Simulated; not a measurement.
Values are calculated unless marked as measured or tabulated.
Question: Neutral americium, [Rn] 5f7 7s2. Code: a radial shooting solver on a logarithmic mesh with Libxc functionals. Model: non-relativistic Kohn-Sham, PBE, spin-polarised, spherical densities, point nucleus. Every spin shell is full or empty, so the densities are truly spherical. Functionals are evaluated on that one density, not self-consistently. Rank these exchange functionals by their error against the exact value of the orbitals, and give that value: LDA, B88, PBE, PW91, WC, AM05, B86b, G96, APBE, SCAN, MS2, Tao-Mo, TASK, MVS.

Answer: Exact: -454.764 hartree. From best to worst, with 100 (|E| - |E exact|)/|E exact| (equal figures are ties): B86b -0.01, SCAN +0.02, MVS +0.04, PW91 +0.05, B88 +0.06, APBE +0.22, PBE -0.33, G96 +0.48, WC -0.57, MS2 -0.67, Tao-Mo -0.82, TASK -1.71, AM05 -3.35, LDA -3.51.

The calculation behind this needed 1.2 s (wall time) on one thread (processor not recorded).
